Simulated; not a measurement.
## Ligand exchange: InH2F + C2H7NSn → InH2(NH2) + C2H5FSn

Species: InH2F `[F][InH2]`, singlet; C2H7NSn `C[CH2][Sn][NH2]`, singlet; InH2(NH2), singlet; C2H5FSn `C[CH2][Sn][F]`, singlet. The partners trade F for NH2: In–F and Sn–NH2 bonds give way to In–NH2 and Sn–F.

Shapes, held fixed at every level: PBE0-D4/def2-TZVP. Flexible molecules stand in one conformer, not always the lowest. Programs: an electronic-structure code. The zero-point and thermal change to 298 K, harmonic and unscaled (PBE0-D4/def2-TZVP), is -1.1 kJ/mol.

Estimate ΔH(298 K) of this reaction.

The highest level, CCSD(T)/def2-TZVPP, gives ΔH(298 K) = -1.3 kJ/mol; the levels span -5.5 to -1.0. That is about zero within the method's error. The column of differences is taken from that level and isn't an error. No measured value is set beside it here. For atoms past krypton def2 sets carry core potentials with scalar relativity. Correlated rows may include outer-core shells of In, Sn, which these sets cover unevenly.

```
              level                   kind  ΔH(298 K) (kJ/mol)  less CCSD(T)/def2-TZVPP
      HF/def2-TZVPP           Hartree–Fock                -4.7                     -3.4
   SPW92/def2-TZVPP                    LDA                -5.5                     -4.2
B3LYP-D4/def2-TZVPP          global hybrid                -2.2                     -0.9
  B2PLYP/def2-TZVPP          double hybrid                -3.4                     -2.1
     MP2/def2-TZVPP    perturbation theory                -1.0                     +0.3
    CCSD/def2-TZVPP  coupled cluster or CI                -2.8                     -1.5
 CCSD(T)/def2-TZVPP  coupled cluster or CI                -1.3                      0.0
```

Time and hardware: 20 timed runs behind this (inputs of 4 to 11 atoms) needed 0.45 s to 3 min of wall time each (median 4.3 s), on 2 to 4 threads of Arm Neoverse V1 or Arm Neoverse V2 (where recorded). For example: B3LYP-D4/def2-TZVPP single point (4 runs), 1 to 4.3 s each; CCSD(T)/def2-TZVPP single point (4 runs), 5.5 s to 3 min each; PBE0-D4/def2-TZVP vibrational analysis (4 runs), 18 s to 2.4 min each. Each time covers all that its run computed. Some hosts were shared, and the program was a development build.
